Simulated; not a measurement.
Trial structure: [HOSi]+ (intended: SMILES [OH+]=[Si]), all coordinates scaled by 1.25.

```xyz
3

O     -0.2330    -0.0072    -0.0024
Si     1.6775     0.0342     0.0152
H     -1.4445    -0.0270    -0.0129
```
Charge +1, spin multiplicity 1.

### Question
Describe the outcome of relaxing it with frozen-core CCSD(T)/def2-TZVP, restricted as run.

### Answer
After 8 energy evaluations the energy has fallen by 62.8 kcal/mol and the intended bonds are there. Against the start: Newly counted as bonds: O1–H3 (1.21 → 0.97 Å). The end point (C∞v): minimum.

Final geometry:
Distances (Å): O1–Si2 1.542, O1–H3 0.967; angles (°): Si2–O1–H3 180.0.

Bonds are judged by distance (1.2 times the sum of covalent radii, 1.32 for bridging hydrogen, 1.5 where pieces are held stiffly; atoms across a flat four-ring of two O, N, S or halogen bridges, and doubly bridged s-block atoms, are not joined).
